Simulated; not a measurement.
Harmonic frequencies (cm⁻¹) at PBE0-D4/def2-TZVP from the program: 117, 132, 232, 334, 374, 509, 686, 724, 928, 1104, 1145, 2635.

Question: Which molecule is it?
A. `CC=S`
B. `F/C=[C](\F)[AlH2]`
C. `I[B]1O[BH][Zn]1`
D. `Cl[C@H]1O[C@@H]1Cl`

Answer: C.

Wall times of runs on species here: PBE0-D4/def2-TZVP vibrational analysis (4 runs), 28 s to 2 min each. They ran on 2 to 4 threads of Arm Neoverse V1 or Intel Xeon at 2.6 GHz (where recorded). Some shared hosts; development build.
